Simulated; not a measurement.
Total energies of GaEt2Br (C4H10BrGa) from the program at PBE-D4/def2-TZVP, gas phase (1 Eh = 27.2114 eV = 2625.5 kJ/mol). The reference geometry is relaxed at r2SCAN-D4/def2-SVP.

```json
{"state": "charge 0 singlet", "geometry": "reference", "energy (Eh)": "-4656.68116"}
{"state": "charge 1 doublet", "geometry": "reference", "energy (Eh)": "-4656.36169"}
{"state": "charge 1 doublet", "geometry": "relaxed at r2SCAN-D4/def2-SVP", "energy (Eh)": "-4656.37556"}
{"state": "free Ga atom (doublet)", "geometry": "–", "energy (Eh)": "-1924.51515"}
{"state": "free C atom (triplet)", "geometry": "–", "energy (Eh)": "-37.79597"}
{"state": "free H atom (doublet)", "geometry": "–", "energy (Eh)": "-0.49962"}
{"state": "free Br atom (doublet)", "geometry": "–", "energy (Eh)": "-2573.72072"}
```

Q: Work out the vertical ionisation energy to the doublet.

A: E(charge 1 doublet) − E(charge 0 singlet) = -4656.36169 − (-4656.68116) = 0.31947 Eh = 8.69 eV. For comparison, −ε of the highest occupied level is 6.14 eV at this level, 2.55 eV less.

Q: How much does the charge 1 doublet relax, and what is the adiabatic ionisation energy?

A: Relaxation: -4656.36169 − (-4656.37556) = 0.01387 Eh = 0.38 eV. Adiabatic ionisation energy: 0.30560 Eh = 8.32 eV, without zero-point energy. 

Q: What is the binding energy per atom against free atoms?

A: Atoms: 1 × (-1924.51515) + 4 × (-37.79597) + 10 × (-0.49962) + 1 × (-2573.72072) = -4654.41595 Eh. Binding: -4654.41595 − (-4656.68116) = 2.26521 Eh = 61.64 eV, or 3.85 eV for each of 16 atoms (no zero-point energy, no counterpoise term).

Time and hardware: 3 timed runs behind this (PBE-D4/def2-TZVP single point; inputs of 16 atoms) took 14 to 16 s of wall time each, on one NVIDIA H100 GPU, with 2 threads of AMD EPYC 7R13. Launch command: `dft run in.yaml --threads 2 --pin off --events-out ev --progress --plain --max-ram 32768MiB --backend cuda --devices 0, --max-vram 18GiB`. The hosts and some GPUs were shared, so the times are rough. The program was a development build.
